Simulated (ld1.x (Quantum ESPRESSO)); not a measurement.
# Which change was made? (Pa, TM)

ld1.x (Quantum ESPRESSO) 7.5 input, shortened:

```
&input
   title='Pa', zed=91., rel=1, dft='PBESOL', iswitch=3,
   config='[Rn] 5f2 6d1 7s1 7p0'
 /
 &inputp
   pseudotype=2, tm=.true., lloc=0,
   nlcc=.false.
 /
4
6P  2  1   6.00   0.00  2.85  2.85  0.0
6D  3  2   1.00   0.00  3.40  3.40  0.0
5F  4  3   2.00   0.00  2.00  2.00  0.0
6S  1  0   2.00   0.00  2.10  2.10  0.0
 &test
   configts(1)='5f2 6s2 6p6 6d1 7s1 7p0'
 /
```

Occupied shells without a wave of their own: 7s. They enter only through the test configuration that unscreens the potential.

Cutoffs, loose and tight: the cutoffs (Ry, on a coarse ladder) from which the occupation-weighted sum of valence levels, in a spherical-Bessel basis at the reference potential, stays within 10 and 1 mRy of its value at 400 Ry. They do not see the model core or the augmentation charge, which bear on the density cutoff. Test errors are all-electron minus pseudo excitation energies from the reference, over the configurations 5f2 6s2 6p6 6d1 7s2 7p0; 5f2 6s2 6p6 6d1 7s0 7p0; 5f2 6s2 6p6 6d0 7s0 7p0; 5f2 6s2 6p6 6d1 7s1.5 7p0; 5f1 6s2 6p6 6d0 7s0 7p0; 5f3 6s2 6p6 6d0 7s1 7p0; 5f2 6s2 6p6 6d0 7s2 7p1; variants that change the core or the reference have their own tests. The largest error is taken over the tests solved by every variant that gives reliable tests at all, those not shown here included: 5f1 6s2 6p6 6d0 7s0 7p0; 5f2 6s2 6p6 6d0 7s0 7p0; 5f2 6s2 6p6 6d0 7s2 7p1; 5f2 6s2 6p6 6d1 7s0 7p0; 5f2 6s2 6p6 6d1 7s1.5 7p0.

The base gives: outcome: generated, misses its reference levels by 8.67 eV; bound ghosts: not determined; largest test error (meV): +17709.

(1) After one change the result is: outcome: generated, misses its reference levels by 34.18 eV; bound ghosts: not determined; largest test error (meV): no test is counted, since the test run did not reproduce the reference configuration. Which change was it?
A. functional PBE
B. reference 5f1 6s2 6p6 6d2 7s2 7p0
C. wave 6s (bound): rc 2.10 bohr becomes 6s (bound): rc 2.38 bohr
D. local potential the p channel

Results:

(1) B. The others give: functional PBE → outcome: failed: run_pseudo: Errors in PS-KS equation | local potential the p channel → outcome: failed: the pseudo-atom did not reach self-consistency | wave 6s (bound): rc 2.10 bohr becomes 6s (bound): rc 2.38 bohr → outcome: generated, misses its reference levels by 3.20 eV; bound ghosts: not determined; largest test error (meV): +5870.

Cost: 5 timed runs behind this (2 unconverged or failed) lasted 0.8 to 15 s of wall time each (median 6.8 s), on one thread (processor not recorded).
